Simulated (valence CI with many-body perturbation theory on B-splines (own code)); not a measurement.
# Energy levels of Rg8+

Calculated by valence CI with perturbative core correlation (CI+MBPT): three valence electrons over a frozen Dirac-Fock core [Rn] 5f14, a basis of 7 s, 7 p, 8 d, 6 f, 4 g, 1 h functions for each j, with the one-electron correlation potential Σ1 (screened to all orders), the two-electron term Σ2, the three-electron term Σ3, Breit, model QED; selected single and double excitations, second order for the rest (own B-spline code, finite nucleus).

No measured levels were compared; by estimate terms of the open shell hold to 2 to 4 % of their energy, and close levels can change places; different configurations can be misplaced against each other by 1,000 to 8,000 cm⁻¹. The list stops below the first excitations out of the core. The start configuration was taken from a lighter ion of the sequence.

Levels 46 to 50 of 50, with energies above the lowest level, (6d3/2^3) J=3/2. "Leading %" is the weight of the configuration and term that name the level; weights of strongly mixed levels are sums over their largest components and can fall short. In the jj column 3d3/2^4 stands for four electrons in 3d with j = 3/2. Lifetimes count E1, E2, E3, M1 and M2 decay at the calculated energies, and are blank where another channel may lead or the interval is too uncertain; long ones can be off by a factor of two.

```
No.  Configuration  Term    J  E (eV)  Leading %                Leading jj  Lifetime
 46         6d2.7p   2F°  7/2  32.926         40  6d3/2 6d5/2 7p1/2 (92 %)   70.7 ps
 47         6d2.7p   4D°  3/2  33.026         37  6d3/2 6d5/2 7p1/2 (96 %)   75.4 ps
 48         6d.7s2    2D  5/2  35.333         97         6d5/2 7s^2 (97 %)   1.06 μs
 49         6d2.7p   2F°  7/2  36.227         31      6d5/2^2 7p1/2 (93 %)   74.3 ps
 50         6d2.7p   2G°  9/2  36.557         31      6d5/2^2 7p1/2 (94 %)   83.5 ps
```

Run time: the calculation behind this took 82 s on one thread of Arm Neoverse V1. The host was shared with other jobs.
